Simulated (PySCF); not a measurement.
Identify the unknown among the candidates.

All candidates are C5H8Si.

| technique | computed result |
| --- | --- |
| 13C NMR | chemical shifts (computed TMS as zero) by class: 87.6 (1 C), 74.0 (1 C), 32.3 (1 C), 16.3 (1 C), 7.7 (1 C) ppm [GIAO PBE0/pcSseg-1] |
| Triplet | lowest triplet excitation (Tamm–Dancoff): 5.17 eV [TDA CAM-B3LYP/def2-SVPD] |
| Valence photoelectron | vertical ionisation energy: 9.14 eV [ΔSCF CAM-B3LYP/def2-SVPD] |
| Rotational structure | rotational constants A, B, C: 6.000, 1.952, 1.595 GHz [PBE0-D3(BJ)/def2-SVP] |
| UV, strongest line | among the 10 lowest singlet transitions: S8 at 7.61 eV (163 nm, f = 0.063) [TDDFT CAM-B3LYP/def2-SVPD] |
| 1H NMR | chemical shifts (computed TMS as zero) by class: 4.97 (1 H), 4.75 (1 H), 2.65 (1 H), 2.26 (1 H), 2.21 (1 H), 1.93 (1 H), 1.10 (1 H), 0.92 (1 H) ppm [GIAO PBE0/pcSseg-1] |
| Polarisability | 83.8 au [CAM-B3LYP/def2-SVPD] |
| Dipole | 1.21 D [CAM-B3LYP/def2-SVPD] |

The electronic properties come from PySCF, for the isolated species, density fitting. Levels stand in brackets. Geometry: PBE0-D3(BJ)/def2-SVP, one conformer, isolated molecule. Each NMR value is the plain mean over a class of atoms that symmetry, rotation or inversion makes alike.

Question: Which candidate is it?
A. `CC#C[SiH]1CC1`
B. `C#C[C@H]1CC[SiH2]1`
C. `C#C[C@]1(C)C[SiH2]1`
D. `C[SiH]1C=CC=C1`
E. `C#CCC(=C)[SiH3]`

Answer: B. It is `C#C[C@H]1CC[SiH2]1`. Numbering: `[CH:1]#[C:2][C@H:3]1[CH2:4][CH2:5][SiH2:6]1`. Its formula, C5H8Si, gives 3 degrees of unsaturation: 1 ring and 2 π bonds in the structure found. 5 carbons fall into 5 classes; from least to most shielded: alkyne carbon [C2] (87.6 ppm), terminal alkyne carbon [C1] (74.0 ppm), four-membered-ring carbon [C4] (32.3 ppm), ring sp3 carbon bound to silicon [C3] (16.3 ppm), ring sp3 carbon bound to silicon [C5] (7.7 ppm). Hydrogen classes from least to most shielded: 1 H on an SiH2 silicon, Si6 (4.97 ppm), 1 H on an SiH2 silicon, Si6 (4.75 ppm), 1 H on a four-membered-ring carbon, C4 (2.65 ppm), 1 H on an sp3 carbon bound to silicon, C3 (2.26 ppm), 1 H on a four-membered-ring carbon, C4 (2.21 ppm), 1 H on a terminal alkyne carbon, C1 (1.93 ppm), 1 H on an sp3 carbon bound to silicon, C5 (1.10 ppm), 1 H on an sp3 carbon bound to silicon, C5 (0.92 ppm). The first electron is taken from the HOMO, whose largest Löwdin shares are 0.32 on the terminal alkyne carbon, 0.27 on the alkyne carbon, 0.16 on an sp3 carbon bound to silicon and 0.10 on the SiH2 silicon. The optimised geometry has point group C1 and is an asymmetric top.

The others, at the same levels:
- `C#C[C@]1(C)C[SiH2]1` fails: its computed static isotropic polarisability is 86.9 au (against 83.8 au), rotational constant A is 4.160 GHz (against 6.000 GHz) and smallest rotational constant is 1.872 GHz (against 1.595 GHz).
- `C[SiH]1C=CC=C1` fails: it has 3 carbon classes against 5; its computed 13C shifts are 156.8 (2 C), 137.9 (2 C), -6.6 (1 C) ppm, 1H shifts are 7.13 (2 H), 6.34 (2 H), 4.70 (1 H), 0.32 (3 H) ppm and vertical ionisation energy is 8.64 eV (against 9.14 eV).
- `CC#C[SiH]1CC1` fails: it has 4 carbon classes against 5; its computed 13C shifts are 110.8 (1 C), 81.2 (1 C), 6.0 (1 C), -4.5 (2 C) ppm, 1H shifts are 3.17 (1 H), 1.92 (3 H), 0.62 (2 H), 0.40 (2 H) ppm and vertical ionisation energy is 8.47 eV (against 9.14 eV).
- `C#CCC(=C)[SiH3]` fails: its computed 13C shifts are 148.3 (1 C), 139.7 (1 C), 83.9 (1 C), 78.2 (1 C), 31.7 (1 C) ppm, 1H shifts are 5.97 (1 H), 5.92 (1 H), 4.26 (3 H), 3.10 (2 H), 2.04 (1 H) ppm and vertical ionisation energy is 9.77 eV (against 9.14 eV).

Each candidate is one conformer, not necessarily the lowest. The conformers computed, where there is a choice (atom-mapped SMILES and torsion angles):
- `[CH:1]#[C:2][CH2:3][C:4](=[CH2:5])[SiH3:6]`: C2–C3–C4–C5 -130°

Wall time of the runs with 14 atoms in the input: PBE0/pcSseg-1 NMR shielding (4 runs), 13 to 26 s each; PBE0-D3(BJ)/def2-SVP geometry optimisation (2 runs), 71 to 74 s each; TDDFT CAM-B3LYP/def2-SVPD (5 runs), 60 s to 2.8 min each. They ran on one thread of various Arm Neoverse processors. The times give a sense of scale, and aren't a controlled comparison. The hosts were shared, so the times are rough.
